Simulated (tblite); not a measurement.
Compound: C4H13OPSi2.
Geometry (GFN2-xTB, Å), atoms numbered from 1 in this order:
```
atom  x, y, z in Å
O1     2.3489   -0.8748    1.8132
C2     1.5643   -1.5086    0.8323
P3     1.4597   -0.4421   -0.7156
C4    -0.1677   -1.0832   -1.3868
C5    -0.9735    0.0789   -0.7728
Si6   -2.3825   -0.4219    0.4002
C7     0.2056    0.8150   -0.0915
Si8    0.4990    2.5962   -0.6783
H9     3.2407   -0.7520    1.4682
H10    0.5739   -1.6488    1.2734
H11    1.9758   -2.4944    0.5647
H12   -0.4228   -2.0771   -1.0159
H13   -0.1931   -1.1101   -2.4772
H14   -1.3964    0.6966   -1.5726
H15   -3.3848   -1.1706   -0.3603
H16   -2.9581    0.7916    0.9790
H17   -1.8540   -1.2780    1.4662
H18    0.1668    0.7834    1.0005
H19    1.6799    3.1366   -0.0057
H20   -0.6914    3.3869   -0.3536
H21    0.7009    2.5933   -2.1292
```

Computed with GFN2-xTB (tblite): harmonic, unscaled wavenumbers at the GFN2-xTB geometry, gas phase. This tight-binding method is rough: wavenumbers can miss measured ones by several per cent, in bad cases by 10 to 20. Modes of hydrogen on silicon can be 10 to 20 % off. One conformer, not necessarily the lowest.

Harmonic wavenumbers (cm⁻¹): 39.8, 50.7, 93.7, 94.8, 105.3, 146.7, 193.5, 207.4, 235.2, 305.1, 316.0, 361.2, 467.9, 504.5, 519.8, 547.2, 578.8, 672.4, 700.4, 717.2, 737.5, 764.6, 766.8, 779.1, 787.8, 793.0, 798.6, 824.8, 855.9, 869.7, 1036.8, 1043.9, 1058.8, 1061.5, 1076.9, 1107.4, 1133.6, 1177.9, 1243.0, 1250.8, 1264.7, 1306.3, 1436.4, 1454.8, 2245.4, 2248.7, 2255.5, 2263.7, 2274.2, 2278.4, 2842.8, 2904.7, 2922.0, 2948.1, 2954.7, 2973.3, 3535.6.

A = 1147, B = 962.3, C = 684.4 MHz; mass 164.024 u (most abundant isotopes); point group C1, symmetry number 1.

Question: What is the zero-point energy?

Answer: ½Σν̃ = 33068 cm⁻¹ = 94.55 kcal/mol.

Question: What is S at 200 K and 1 bar for an ideal gas of classical rigid rotors and harmonic oscillators?

Answer: Translation 39.24, rotation 29.24, vibration 26.63: S = 95.1 cal/(mol K).

Question: And Cp and H(200 K) − H(0)?

Answer: Cp = 35.27 cal/(mol K), of which vibrations give 27.32 (their classical limit is 57 R = 113.3); H(200 K) − H(0) = 4.42 kcal/mol without the zero-point energy, 2.83 from vibrations.

Question: What must be added to the electronic energy to get the Gibbs energy at 200 K and 1 bar?

Answer: ZPE + [H(200 K) − H(0)] − T·S = 94.55 + 4.42 − 19.02 = 79.95 kcal/mol.

Question: How do the functions run with temperature in this model?

Answer: 
| T (K) | S (cal/(mol K)) | Cp (cal/(mol K)) | H − H(0) (kcal/mol) | G − H(0) (kcal/mol) | ln q(vib) |
| --- | --- | --- | --- | --- | --- |
| 100 | 75.6 | 22.8 | 1.53 | -6.03 | 2.64 |
| 300 | 111.9 | 48.5 | 8.61 | -24.97 | 9.80 |
| 500 | 141.9 | 69.1 | 20.53 | -50.43 | 16.63 |
| 800 | 178.8 | 87.4 | 44.28 | -98.76 | 26.11 |
| 1000 | 199.2 | 95.1 | 62.57 | -136.60 | 31.84 |

q(vib) and H(0) count from the zero-point level.

Question: Blend soft modes into free rotors: weight 1/[1 + (100 cm⁻¹/ν̃)⁴] for the oscillator and the rest for a rotor with moment μB/(μ + B), μ = h/(8π²ν), B = 10⁻⁴⁴ kg m². What vibrational entropy results?

Answer: 24.43 cal/(mol K) in place of 26.63, which changes −T·S at 200 K by +0.44 kcal/mol.

Question: Which modes carry the vibrational entropy at 200 K?

Answer: 39.8 cm⁻¹: 4.48; 50.7 cm⁻¹: 4.00; 93.7 cm⁻¹: 2.81; 94.8 cm⁻¹: 2.79; 105.3 cm⁻¹: 2.59; 146.7 cm⁻¹: 1.97 cal/(mol K); the other 51 give 8.00 together.

Hindered rotation and anharmonicity are outside this model. Other conformers, if any are populated, would add a mixing term that is left out. The structure is chiral; the term R ln 2 for an equal mix with its mirror image is left out.
